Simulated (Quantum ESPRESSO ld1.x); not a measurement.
Pm V, configuration [Kr] 4d10 4f3 5s2 5p5.5 5f0.5 (fractional occupations, a model configuration).

All-electron calculation, scalar-relativistic Kohn-Sham, LDA (Slater exchange, Perdew-Zunger correlation), spin-polarised, spherical densities, point nucleus; open shells are filled with parallel spins first. Program: ld1.x of Quantum ESPRESSO 7.5.

Energy parts (eV):
part                     energy
total                 -272377.7
kinetic                290482.4
electron-nucleus      -659407.8
Hartree                102523.5
exchange-correlation    -5975.8

Orbitals (lengths in bohr, moments of r in powers of bohr; r(90%) holds 90 % of the orbital's charge):
| orbital | occ. | eigenvalue (eV) | r(90%) |
|---|---|---|---|
| 1s up | 1 | -45035.2 | 0.0419 |
| 1s down | 1 | -45035.2 | 0.0419 |
| 2s up | 1 | -7370.41 | 0.153 |
| 2s down | 1 | -7370.34 | 0.153 |
| 2p up | 3 | -6590.79 | 0.142 |
| 2p down | 3 | -6590.73 | 0.142 |
| 3s up | 1 | -1652.76 | 0.383 |
| 3s down | 1 | -1651.60 | 0.383 |
| 3p up | 3 | -1407.96 | 0.388 |
| 3p down | 3 | -1406.82 | 0.388 |
| 3d up | 5 | -1071.45 | 0.369 |
| 3d down | 5 | -1070.54 | 0.369 |
| 4s up | 1 | -374.041 | 0.849 |
| 4s down | 1 | -371.350 | 0.849 |
| 4p up | 3 | -293.264 | 0.908 |
| 4p down | 3 | -290.592 | 0.908 |
| 4d up | 5 | -179.011 | 1.02 |
| 4d down | 5 | -176.375 | 1.02 |
| 5s up | 1 | -89.0938 | 1.93 |
| 5s down | 1 | -87.3816 | 1.95 |
| 5p up | 3 | -67.3668 | 2.20 |
| 5p down | 2.5 | -65.9090 | 2.22 |
| 4f up | 3 | -55.7594 | 1.42 |
| 4f down | 0 | -53.2787 | 1.45 |
| 5f up | 0.5 | -18.4621 | 5.08 |
| 5f down | 0 | -17.6967 | 5.18 |

The highest occupied level is 5f up at -18.462 eV. The configuration is held as typed, so some empty levels lie below it. Spin moment in Bohr magnetons: 4.

The calculation behind this needed 1.1 s on one thread (processor not recorded).
